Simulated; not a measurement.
Species: the neon ion Ne3+. Configuration: [He] 2s2 2p3 (the NIST ground configuration). Method: Dirac Kohn-Sham, PBE, spin-unpolarised, spherical densities, point nucleus; open shells are shared between the two j in proportion to 2j + 1; computed with a radial shooting solver on a logarithmic mesh with Libxc functionals.

Normalised radial functions P(r) = r R(r) (large component), r in bohr:

```
   r/bohr * 1s1/2, o 2p1/2, + 2p3/2 (the largest magnitude, 2.26, reaches the edge; | marks zero, & curves that meet)
 0.005656 &       *
 0.006326 &        *
 0.007132 &         *
 0.007978 &          *
 0.008995 &           *
  0.01006 &             *
  0.01134 &              *
  0.01269 &                *
  0.01431 &                 *
    0.016 &                   *
  0.01804 &                     *
  0.02018 &                       *
  0.02275 &                          *
  0.02545 +o                           *
  0.02869 |&                              *
  0.03209 |&                                 *
  0.03618 |&                                   *
  0.04047 |&                                      *
  0.04563 |&                                         *
  0.05104 | &                                          *
  0.05755 | &                                             *
  0.06489 |  &                                              *
  0.07258 |  &                                                *
  0.08183 |   &                                                 *
  0.09153 |    &                                                 *
   0.1032 |     &                                                *
   0.1154 |      &                                               *
   0.1301 |       &                                            *
   0.1456 |        &                                         *
   0.1641 |          &                                     *
   0.1836 |           &                                *
    0.207 |             &                          *
   0.2315 |               &                   *
    0.261 |                 &            *
    0.292 |                   &     *
   0.3292 |                    *&
   0.3682 |               *       &
   0.4151 |           *            &
   0.4643 |       *                 &
   0.5236 |     *                    &
   0.5856 |   *                      &
   0.6603 | *                       &
   0.7444 |*                       &
   0.8327 |*                     &
   0.9388 *                    &
     1.05 *                 &
    1.184 *              &
    1.324 *           &
    1.493 *         &
     1.67 *      &
    1.883 *    &
    2.106 *  &
    2.375 * &
    2.656 *&
    2.995 *&
     3.35 &
    3.777 &
    4.224 &
    4.763 &
    5.327 &
    6.007 &
    6.719 &
    7.575 &
```

1s1/2: eigenvalue -914.53 eV, 0 radial nodes, <r> = 0.158 bohr, 90 % of the charge inside 0.282 bohr. 2p1/2: eigenvalue -80.648 eV, 0 radial nodes, <r> = 0.754 bohr, 90 % of the charge inside 1.25 bohr. 2p3/2: eigenvalue -80.494 eV, 0 radial nodes, <r> = 0.755 bohr, 90 % of the charge inside 1.26 bohr.

The run behind this needed 0.05 s (wall time) on one thread (processor not recorded).
